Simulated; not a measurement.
Reactions of `C=N[SiH2]S`.

Isolated molecules relaxed with PBE0-D4/def2-TZVP; ΔE leaves out vibrations. CCSD(T)/CBS adds triple-zeta CCSD(T) − MP2 to the extrapolated MP2 energy (def2 sets, frozen cores). This one scheme is used for every species. def2 core potentials past Kr. For Se, Sn outer-core shells are correlated without core-valence functions, which leaves a few kJ/mol of doubt a bond. Scalar relativity is left out up to krypton. One conformer a species, not always the lowest.

Q: Order these by ΔE at CCSD(T)/CBS, lowest first. (Best estimate.)
A. `C=N[SiH2]S` + `N[SiH3]` → `[SiH3]N[SiH2]S` + `C=N`
B. `C=N[SiH2]S` + `[CH3][SnH2][O][AlH2]` → `[AlH2][O][SiH2]S` + `C=[N][SnH2][CH3]`
C. `C=N[SiH2]S` + ethylmethylamine → `C=N[SiH2]NC` + `CCS`
D. `C=N[SiH2]S` + `C[SeH]` → `S[SiH2]C[SeH]` + `C=N`
E. `C=N[SiH2]S` + H₂S → `S[SiH2]S` + `C=N`
F. `C=N[SiH2]S` → `CS[Si]N`

A: F (-0.54 eV), B (-0.41 eV), A (-0.30 eV), E (-0.19 eV), C (-0.09 eV), D (+0.40 eV).

Largest T1 diagnostic: 0.013, for `[CH3][SnH2][O][AlH2]`.

Wall-clock times of runs on species here: PBE0-D4/def2-TZVP vibrational analysis (10 runs), 2.9 s to 2.3 min each. They ran on 2 to 4 threads of various Arm Neoverse and Intel Xeon processors (where recorded). Some shared hosts; development build.
